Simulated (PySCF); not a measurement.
Members of one series of related molecules.

All values: wB97X-D/def2-SVPD (PySCF) at GFN2-xTB geometries, gas phase, one conformer each. Core orbitals are frozen in the response; Δα² is half the sum of the squared differences of the principal polarisabilities.

Question: Rank by HOMO energy, highest first.
A. `N#Cc1csc2cc[nH]c12`
B. `c1(C#C)c2c(sc1)cc[nH]2`
C. `O=Cc1csc2cc[nH]c12`
D. `Clc1csc2cc[nH]c12`
E. `Oc1csc2cc[nH]c21`

Answer: E (-7.44 eV), B (-7.69 eV), D (-7.82 eV), C (-8.01 eV), A (-8.21 eV).

Question: Rank by mean static polarisability, lowest first.
A. `C(c1c2[nH]ccc2sc1)=O`
B. `Oc1csc2cc[nH]c12`
C. `Fc1csc2cc[nH]c12`
D. `Clc1csc2cc[nH]c12`
E. `C#CC1=CSC2=C1NC=C2`

Answer: C (13.54 Å³), B (14.27 Å³), D (15.65 Å³), A (16.14 Å³), E (17.39 Å³).

All values together:

| SMILES | formula | μ (D) | HOMO (eV) | LUMO (eV) | α (Å³) | Δα (Å³) | electrons | α per electron (Å³) |
| --- | --- | --- | --- | --- | --- | --- | --- | --- |
| C#Cc1csc2cc[nH]c12 | C8H5NS | 2.11 | -7.69 | 0.77 | 17.39 | 11.78 | 76 | 0.229 |
| Clc1csc2cc[nH]c12 | C6H4ClNS | 1.93 | -7.82 | 1.13 | 15.65 | 9.38 | 80 | 0.196 |
| Oc1csc2cc[nH]c12 | C6H5NOS | 2.03 | -7.44 | 1.60 | 14.27 | 8.83 | 72 | 0.198 |
| N#Cc1csc2cc[nH]c12 | C7H4N2S | 3.47 | -8.21 | 0.22 | 16.07 | 10.44 | 76 | 0.211 |
| O=Cc1csc2cc[nH]c12 | C7H5NOS | 1.23 | -8.01 | -0.13 | 16.14 | 10.47 | 78 | 0.207 |
| Fc1csc2cc[nH]c12 | C6H4FNS | 2.11 | -7.78 | 1.32 | 13.54 | 8.58 | 72 | 0.188 |

Conformers: `[OH:1][c:2]1[cH:3][s:4][c:5]2[cH:6][cH:7][nH:8][c:9]12` with H–O1–C2–C3 0°; `[O:1]=[CH:2][c:3]1[cH:4][s:5][c:6]2[cH:7][cH:8][nH:9][c:10]12` with O1–C2–C3–C4 180°.

Timing: 6 timed runs behind this (TDDFT wB97X-D/def2-SVPD; inputs of 13 to 15 atoms) took 50 s to 3 min of wall time each (median 86 s), on one thread of various Arm Neoverse and Intel Xeon processors. The hosts were shared, so the times are rough.
